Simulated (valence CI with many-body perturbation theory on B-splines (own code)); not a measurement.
## Og LXXXVIII: one-electron terms

Level of theory: valence CI with perturbative core correlation (CI+MBPT): three valence electrons over a frozen Dirac-Fock core [Ar] 3d10, radial functions for each j: 11 s, 11 p, 9 d, 7 f, 5 g, 2 h, 1 i, with the one-electron correlation potential Σ1, the two-electron term Σ2, the three-electron term Σ3, Breit, model QED; selected CI, second order for the rest (own B-spline code, finite nucleus).

No measured spectrum was set against this ion. As an estimate, large intervals hold to a few tenths of a per cent, small ones and those within an open d or f shell to about a per cent. The list stops below the first excitations out of the core. The start configuration was taken from a lighter ion of the sequence.

These are the spectroscopic orbitals of the CI (the correlating ones are not listed), shaped by the core and the other valence electrons. h is the expectation value of the core's Dirac-Fock operator, without the valence repulsion; Σ1 is computed up to l = 3 at one energy for each symmetry, that of its lowest orbital but kept below the first core excitation, so for empty shells it is not the orbital's own correlation shift; Breit and QED include the response of the core.

```csv
Orbital,h (hartree),Σ1 (cm⁻¹),Breit (cm⁻¹),QED (cm⁻¹),⟨r⟩ (bohr)
4s1/2,-353.1,-21417,122487,79696,0.1916
5s1/2,-210.9,-7663,53782,36769,0.3219
6s1/2,-140.03,-3725,27893,19756,0.4867
7s1/2,-99.662,-2123,16541,11836,0.6853
4p1/2,-345.13,-24717,191336,22819,0.1853
5p1/2,-207,-8890,85172,10477,0.3177
6p1/2,-137.87,-4370,43708,5674,0.4839
7p1/2,-98.345,-2505,26085,3412,0.6841
4p3/2,-295.02,-15543,71143,21930,0.2194
5p3/2,-183.14,-6482,33659,10650,0.3611
6p3/2,-124.67,-3395,22586,5973,0.5367
7p3/2,-90.3,-2018,13836,3679,0.7463
4d3/2,-283.49,-19956,69802,-551,0.2061
5d3/2,-177.52,-8022,33573,-42.1,0.3506
6d3/2,-121.53,-4152,18803,39.2,0.5288
4d5/2,-275.03,-17088,45910,2577,0.2139
5d5/2,-173.32,-6801,21146,1454,0.3602
6d5/2,-119.14,-3515,11986,876,0.5403
4f5/2,-263.63,-18241,35160,-2445,0.1882
5f5/2,-168.16,-6092,14979,-1168,0.3376
4f7/2,-260.83,-15991,18010,-533,0.1917
5f7/2,-166.64,-5403,7742,-195,0.3418
5g7/2,-163.78,,2339,-386,0.3045
5g9/2,-163.06,,645,85.1,0.3068
```

Among the shells of the start configuration 4s2 4p1, Σ1 is largest in size for 4p1/2, where it is 0.033 % of h.

Lowest root of each symmetry, sizes in configuration state functions:

| J | Parity | Roots | Reference | Variational | Second order | Change by selected CI (cm⁻¹) | Change by second order (cm⁻¹) |
| --- | --- | --- | --- | --- | --- | --- | --- |
| 1/2 | even | 8 | 44 | 7432 | 7770 | -10522 | 0 |
| 3/2 | even | 11 | 73 | 12645 | 9852 | -7586 | -1 |
| 5/2 | even | 13 | 81 | 17088 | 8690 | -8230 | -1 |
| 7/2 | even | 7 | 67 | 15532 | 10529 | -10198 | -2 |
| 9/2 | even | 3 | 49 | 11452 | 11566 | -10823 | -3 |
| 11/2 | even | 1 | 23 | 5217 | 7760 | -6466 | -3 |
| 1/2 | odd | 7 | 42 | 6975 | 8210 | -10457 | 0 |
| 3/2 | odd | 11 | 70 | 11499 | 9438 | -8728 | 0 |
| 5/2 | odd | 11 | 74 | 13766 | 11944 | -9749 | -1 |
| 7/2 | odd | 7 | 64 | 13676 | 17114 | -9427 | -1 |
| 9/2 | odd | 2 | 42 | 9256 | 13701 | -5472 | -4 |

The calculation behind this needed 1.8 min on one thread of Arm Neoverse V2. The host was shared with other jobs, which can slow a run.
